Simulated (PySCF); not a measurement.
Fe(III): tetrahedral complexes compared

All values are computed with PySCF: state-averaged CASSCF of the d shell with SC-NEVPT2, spin-free X2C, triple-zeta basis on the metal and double-zeta on the ligands, mean-field spin-orbit coupling; DFT geometries.

```json
{"complex": "[FeBr4]-", "point group": "Td", "M–L / Å": "2.36", "L–M–L / °": "109", "solvent": "dichloromethane"}
{"complex": "[FeI4]-", "point group": "Td", "M–L / Å": "2.57", "L–M–L / °": "109", "solvent": "dichloromethane"}
{"complex": "[Fe(NCSe)4]-", "point group": "C3v", "M–L / Å": "1.92", "L–M–L / °": "109", "solvent": "dichloromethane"}
{"complex": "[Fe(NCO)4]-", "point group": "C3v", "M–L / Å": "1.91", "L–M–L / °": "109", "solvent": "dichloromethane"}
{"complex": "[Fe(OH)4]-", "point group": "S4", "M–L / Å": "1.89", "L–M–L / °": "107–115", "solvent": "dichloromethane"}
{"complex": "[FeF4]-", "point group": "Td", "M–L / Å": "1.81", "L–M–L / °": "109", "solvent": "dichloromethane"}
{"complex": "[Fe(NCS)4]-", "point group": "C3v", "M–L / Å": "1.91", "L–M–L / °": "109", "solvent": "dichloromethane"}
{"complex": "[FeCl4]-", "point group": "Td", "M–L / Å": "2.21", "L–M–L / °": "109", "solvent": "dichloromethane"}
```

Task: What are the ground states and moments?

Result: 
```
     complex  shell  ground state (NEVPT2)  total orbital splitting (CASSCF fit) / cm⁻¹  μeff(300 K) / μB
    [FeBr4]-     d5                    6A1                                         4792              5.92
     [FeI4]-     d5                    6A1                                         4404              5.92
[Fe(NCSe)4]-     d5                    6A1                                         6245              5.92
 [Fe(NCO)4]-     d5                    6A1                                         6130              5.92
  [Fe(OH)4]-     d5          6A (from 6A1)                                         9782              5.92
     [FeF4]-     d5                    6A1                                         6329              5.92
 [Fe(NCS)4]-     d5                    6A1                                         6214              5.92
    [FeCl4]-     d5                    6A1                                         5227              5.92
```

In [Fe(NCSe)4]-, [Fe(NCO)4]-, [Fe(OH)4]-, [Fe(NCS)4]- the symmetry is lower than cubic, so the total splitting isn't 10Dq alone: it holds the effect of the lower symmetry too.

Time and hardware: 8 timed runs behind this (inputs of 5 to 13 atoms) needed 9.4 s to 2.5 min of wall time each (median 36 s), on one thread of various Arm Neoverse processors. The hosts were shared with other jobs, which can slow a run.
